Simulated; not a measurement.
Values are calculated unless marked as measured or tabulated.
Question: Code: a radial shooting solver on a logarithmic mesh with Libxc functionals. Model: non-relativistic Kohn-Sham, LDA (Slater exchange, Perdew-Wang correlation), spin-polarised, spherical densities, point nucleus; open shells are filled with parallel spins first (spin-orbit coupling, left out, can overturn this in heavy ions). Response by self-consistent Sternheimer equations with the Hartree and adiabatic LDA kernel. For heavy and open-shell atoms this level of theory can miss by tens of per cent. Rank Re, Sg3+, Th+, Cu, Au, Ir+, Cr, Gd2+ (NIST ground configurations) by static dipole polarisability, largest first.

Answer: Th+ 121.5, Re 84.76, Cr 68.31, Au 54.20, Cu 41.52, Ir+ 31.85, Gd2+ 12.37, Sg3+ 9.005 bohr^3.

Timing: 8 timed runs behind this took 0.55 to 1.9 s of wall time each (median 1.6 s), on one thread (processor not recorded).
